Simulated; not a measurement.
## Correcting a cheap level on molecular compounds of Al

The atomisation energy (no zero-point term) in kJ/mol of 7 molecular compounds of Al: x at B2PLYP/def2-TZVPP, y at CCSD(T)/CBS estimate. Shapes, held fixed at every level: PBE0-D4/def2-TZVP. Flexible molecules stand in one conformer, not always the lowest. Programs: an electronic-structure code.

| molecule | x (kJ/mol) | y (kJ/mol) |
| --- | --- | --- |
| AlCNOF2 (SMILES O=C=[N][Al]([F])[F]) | 2963 | 2975 |
| CH3AlF2S (SMILES C[S][Al]([F])[F]) | 3067 | 3121 |
| CH4AlF2N (SMILES C[NH][Al]([F])[F]) | 3514 | 3558 |
| AlSiH5O3 (SMILES [OH][Al]([OH])[O][SiH3]) | 3734 | 3803 |
| C2H7AlO (SMILES CC[O][AlH2]) | 3912 | ? |
| C6H14AlCl (SMILES C[CH](C)[Al]([Cl])[CH](C)C) | 8381 | 8475 |
| C9H21Al (SMILES CC(C)[CH2][Al]([CH3])[CH2]C(C)C) | 11972 | 12098 |

Task: Fit y = c + s·x to the known rows and predict y for C2H7AlO.

Result: 
1. Means of the 6 rows: x = 5605.17, y = 5671.7.
2. Σ(Δx)² = 69539395, Σ(Δx·Δy) = 70212655, so the slope is 70212655/69539395 = 1.0097.
3. Intercept: 5671.7 − (1.0097) × 5605.17 = 12.2. The largest residual of the fit is 29.
4. C2H7AlO: 12.2 + 1.0097 × 3912 = 3962 kJ/mol.

CCSD(T)/CBS estimate gives 3955 kJ/mol, so the prediction is off by +7 kJ/mol, within the largest residual. Uncorrected, B2PLYP/def2-TZVPP misses C2H7AlO by -43 kJ/mol, and the other rows by 66 on average. The line removes about 85 % of this miss. Left out in turn, the other rows are missed by 16 kJ/mol on average, so much of the error is systematic among these molecules. The CBS estimate extrapolates MP2 from def2-TZVPP and def2-QZVPP and adds CCSD(T) − MP2 in the triple-zeta set, cores frozen.

Timing: 21 timed runs behind this (inputs of 6 to 31 atoms) took 3.6 s to 14 min of wall time each (median 13 s), on 2 to 4 threads of AMD EPYC 7R13 (where recorded), plus one NVIDIA H100 GPU for 12 of the runs. Some hosts and some GPUs were shared, and the program was a development build.
